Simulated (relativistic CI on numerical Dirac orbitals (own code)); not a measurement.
## Radial parameters of Ac85+

Method of calculation: Dirac-Coulomb-Breit CI, KLI orbitals optimised for each configuration, model QED (radiative potential, 1s self-energy scaled to tabulated hydrogen-like ionisation energies), unscaled Slater integrals (own radial code, finite nucleus).

Slater integrals F^k, G^k are unscaled and averaged over j, outside the closed core 1s2; ζ comes from projecting the Hamiltonian with its Breit term on Σ l·s of the shell.

- 2s 2p: G^1(2s,2p) = 1.9401e+06, ζ(2p) = 1.8938e+07 cm⁻¹; <r>(2s) = 0.05724, <r^2>(2s) = 0.003936, <r>(2p) = 0.05217, <r^2>(2p) = 0.003348 (bohr units).
- 2p2: F^2(2p,2p) = 1.7696e+06, ζ(2p) = 1.8914e+07 cm⁻¹; <r>(2p) = 0.05221, <r^2>(2p) = 0.003353 (bohr units).
- 2p 3s: ζ(2p) = 1.9093e+07, G^1(2p,3s) = 202110 cm⁻¹; <r>(2p) = 0.05207, <r^2>(2p) = 0.003336, <r>(3s) = 0.1358, <r^2>(3s) = 0.0212 (bohr units).

Averages of the first 10 configurations, taken without configuration mixing, which lowers the lowest level and can move excited configurations by several eV; other configurations of the list can lie among them:

| Configuration | Parity | States | Average energy above the lowest level (eV) |
| --- | --- | --- | --- |
| 2s2 | even | 1 | 12.0 |
| 2s 2p | odd | 12 | 2626.0 |
| 2p2 | even | 15 | 5321.0 |
| 2p 3s | odd | 12 | 19745.1 |
| 2p 3p | even | 36 | 20529.4 |
| 2s 3s | even | 4 | 17091.5 |
| 2s 3p | odd | 12 | 17884.9 |
| 2s 3d | even | 20 | 18433.4 |
| 2s 4s | even | 4 | 22871.6 |
| 2s 4p | odd | 12 | 23200.0 |

Time and hardware: the run behind this needed 0.36 s (wall time) on one thread (processor not recorded).
